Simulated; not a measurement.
Species: B2+. Configuration: 1s1.75 2s1 3s0.25 (fractional occupations, a model configuration).

Calculated with a radial shooting solver on a logarithmic mesh with Libxc functionals: non-relativistic Kohn-Sham, r2SCAN, spin-polarised, spherical densities, point nucleus; open shells are filled with parallel spins first; meta-GGA in the generalised Kohn-Sham scheme.

Energy parts (Ry):
part                     energy
total                 -43.02493
kinetic                42.93577
electron-nucleus      -93.00435
Hartree                12.82587
exchange-correlation   -5.78223

Orbitals (lengths in bohr, moments of r in powers of bohr; <r^-3> diverges for s and p1/2):
| orbital | occ. | eigenvalue (Ry) | <r^4> | <r^-3> |
|---|---|---|---|---|
| 1s up | 1 | -16.90801 | 0.05057 | - |
| 1s down | 0.75 | -16.49784 | 0.05194 | - |
| 2s up | 1 | -2.65969 | 13.44 | - |
| 2p up | 0 | -2.16026 | 14.15 | 1.834 |
| 3s up | 0.25 | -0.87434 | 536.2 | - |

The highest occupied level is 3s up at -11.896 eV. The configuration is held as typed, so some empty levels lie below it. The density falls to 0.001 e/bohr^3 at r = 3.00 bohr. The spin density at the nucleus is 12.334 e/bohr^3 (1s 9.607, 2s 2.610, 3s 0.116), a Fermi contact field of 647 T. The electron density at the nucleus is 65.24 e/bohr^3. Spin moment in Bohr magnetons: 1.5. Virial ratio -V/T = 2.00208. Summed over all electrons, <r^2> = 7.895 bohr^2, which gives a Langevin (diamagnetic) susceptibility term of -6.25 x 10^-6 cm^3/mol.

The calculation behind this took 0.07 s of wall time on one thread (processor not recorded).
